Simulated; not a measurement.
Program: an electronic-structure code.

Input file:

```yaml
crystal:
  lattice:
    - [0.0, 5.43, 5.43]
    - [5.43, 0.0, 5.43]
    - [5.43, 5.43, 0.0]
  atoms:
    - { symbol: Si, position: [0.01251212, -0.03416818, 0.00924316] }
    - { symbol: Si, position: [0.15892617, 0.11355998, 0.11418279] }
    - { symbol: Si, position: [0.01778723, -0.00173407, 0.4859267] }
    - { symbol: Si, position: [0.12776588, 0.10728149, 0.63732361] }
    - { symbol: Si, position: [0.01271249, 0.5128064, 0.0090508] }
    - { symbol: Si, position: [0.10243404, 0.60259939, 0.19268619] }
    - { symbol: Si, position: [-0.02393875, 0.47607851, 0.57181915] }
    - { symbol: Si, position: [0.1277212, 0.62786214, 0.6371566] }
    - { symbol: Si, position: [0.52257172, 0.02269478, -0.06771027] }
    - { symbol: Si, position: [0.61353425, 0.11365119, 0.11405065] }
    - { symbol: Si, position: [0.49814835, -0.00172923, 0.48582108] }
    - { symbol: Si, position: [0.64881788, 0.14886394, 0.55354476] }
    - { symbol: Si, position: [0.46562476, 0.51270908, 0.00915037] }
    - { symbol: Si, position: [0.61334902, 0.65908595, 0.11432771] }
    - { symbol: Si, position: [0.49813466, 0.51781272, 0.48604151] }
    - { symbol: Si, position: [0.60727044, 0.62788235, 0.63724281] }
    - { symbol: Ge, position: [0.81368404, 0.31405007, 0.05893569] }
basis:
  ecutwfc: 420.0
kpoints:
  mp_grid: { grid: [2, 2, 2] }
hamiltonian:
  xc: pbe
  dispersion: d3bj
  pseudopotentials: { kind: paw, paw: { folder: soft_1 } }
scf:
  occupations: { method: gaussian, width: 0.02 }
  lower_state_search: "off"
  max_iter: 2
neb:
  images: 3
  f_tol: 0.05
  max_iterations: 8
  order_check: false
  spring: 50.0
  optimiser: fire
  final_atoms:
    - { symbol: Si, position: [-0.01354991, -0.00229666, -0.0019511] }
    - { symbol: Si, position: [0.05194466, 0.14927338, 0.14963034] }
    - { symbol: Si, position: [-0.01358945, -0.00228166, 0.51827149] }
    - { symbol: Si, position: [0.13803246, 0.10692359, 0.62775021] }
    - { symbol: Si, position: [-0.01355485, 0.51792, -0.00195046] }
    - { symbol: Si, position: [0.1380352, 0.62740554, 0.10727237] }
    - { symbol: Si, position: [0.0732877, 0.47549732, 0.47583913] }
    - { symbol: Si, position: [0.13803832, 0.62741063, 0.62774854] }
    - { symbol: Si, position: [0.43162489, 0.02272384, 0.02305237] }
    - { symbol: Si, position: [0.61461386, 0.113041, 0.11329313] }
    - { symbol: Si, position: [0.50991142, -0.03451426, 0.51254852] }
    - { symbol: Si, position: [0.61458341, 0.11297741, 0.65957891] }
    - { symbol: Si, position: [0.50991285, 0.51213308, -0.03407351] }
    - { symbol: Si, position: [0.61460961, 0.65919584, 0.11328102] }
    - { symbol: Si, position: [0.50991602, 0.51217377, 0.51256436] }
    - { symbol: Si, position: [0.69342702, 0.6021046, 0.60248469] }
    - { symbol: Ge, position: [0.56153132, 0.31272086, 0.31318611] }
```

Launched with:

```bash
$ dft run input.yaml --threads 1 --pin off --max-ram 3072MiB --backend cpu --events-out ev --progress --plain --runs-dir out
```

**Question.** What does the program answer?

**Answer.** No converged result was reached.

```
[...]
Error: did not converge after 2 iterations: dr2 = 2.10e0 (threshold 1.00e-7), under the density mixer `msr1`, which `scf.mixing.algorithm: auto` chose by the deck's other keys (type `scf.mixing.algorithm: msr1` to keep it); raise `scf.max_iter`, which need not help a stalled SCF, or adjust the mixing (`scf.mixing`) or, under a smearing, its width (`scf.occupations.width`, in either direction: another width is another result); this run sums exchange and correlation on more points than the dense …
```

The run behind this (17 atoms in its input, 2 SCF iterations) lasted 3.1 s of wall time on one thread of Arm Neoverse V2, with a peak memory of 0.51 GiB. The host was shared, and the program was a development build.
